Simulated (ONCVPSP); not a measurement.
## Sn: ONCV pseudisation with BLYP, fully relativistic reference atom.

ONCVPSP 4.0.1 input, shortened (lines: element, Z, core and valence counts, functional; n l f; lmax; l rc ep ncon nbas qcut; lloc lpopt rc5 dvloc0; l nproj debl; icmod fcfact rcfact), BLYP, fully relativistic:

```
  Sn 50.00    9    2  -106131      upf
    1    0    2.00
    2    0    2.00
    2    1    6.00
    3    0    2.00
    3    1    6.00
    3    2   10.00
    4    0    2.00
    4    1    6.00
    4    2   10.00
    5    0    2.00
    5    1    2.00
    2
    0    2.20    0.00    4    9    2.50
    1    2.25    0.00    3    7    4.10
    2    1.95    0.41    4    7    4.20
    4    3    1.90    0.00
    0    3    2.20
    1    2    2.30
    2    3    1.80
    4    0.70    0.00
```

Open shells are filled in proportion to 2j + 1.

(1) Estimate the cutoffs (Ha) at which the residual kinetic energy of the hardest occupied pseudo-wave falls to 1 and 0.1 mHa per electron.

(2) What does a ghost test show?

(3) Which valence shell sets the plane-wave cutoff?

(4) Tests: 5s2 5p1; 5s2 5p0; 5s1 5p0; 5s1 5p3. Which has the largest error in its energy relative to the reference configuration, and how large is it?

Results:

(1) 29 Ha and 48 Ha. The cutoffs count occupied waves only; projector 3 of the d channel, the hardest unoccupied one, needs 80 Ha at the loose tolerance.

(2) Ghosts flagged at negative energy: d5/2 at -25.2 eV, d3/2 at -26.3 eV; GHOST(+) flagged for s at 206.1 eV. A true bound ghost makes a file unfit for plane-wave use.

(3) 5s: 29 Ha for 1 mHa per electron, against 6 Ha for 5p.

(4) 5s1 5p0, with -740 meV (all-electron minus pseudo) on +51.90 eV.

The ONCVPSP run behind this took 6.4 s (wall time) on one thread (processor not recorded).
